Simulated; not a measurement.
Values are calculated unless marked as measured or tabulated.
All-electron atom: the radium ion Ra41+ in [Kr] 4d9.75 4f1 5p0.25 (fractional occupations, a model configuration). Code: a radial shooting solver on a logarithmic mesh with Libxc functionals. Model: scalar-relativistic Kohn-Sham, BP86, spin-polarised, spherical densities, finite nucleus; open shells are filled with parallel spins first (spin-orbit coupling, left out, can overturn this in heavy ions); Fermi nuclear charge, rms radius 5.7211 fm.

Radial electron density D(r) = 4 pi r^2 rho(r):

```
   r/bohr * D(r) (the largest magnitude, 171, reaches the edge; | marks zero)
0.0009499 |    *
 0.001227 |      *
 0.001598 |         *
 0.002064 |             *
 0.002666 |                  *
 0.003444 |                       *
 0.004449 |                             *
 0.005747 |                                  *
 0.007423 |                                      *
 0.009589 |                                       *
  0.01249 |                                      *
  0.01613 |                                   *
  0.02083 |                                   *
  0.02691 |                                        *
  0.03477 |                                                 *
  0.04491 |                                                      *
  0.05801 |                                                  *
  0.07494 |                                           *
  0.09758 |                                              *
    0.126 |                                                  *
   0.1628 |                                      *
   0.2103 |                       *
   0.2717 |                       *
   0.3509 |                       *
   0.4533 |           *
   0.5856 |  *
   0.7625 *
    0.985 *
    1.272 *
```

D(r) has 4 maxima, at r = 0.00936, 0.0453, 0.122, 0.309 bohr, and minima at 0.0185, 0.0799, 0.233 bohr, inside which lie 1.85, 10.95, 29.19 electrons.

The run behind this took 0.31 s on one thread of Arm Neoverse N1. The host was shared with other jobs, which can slow a run.
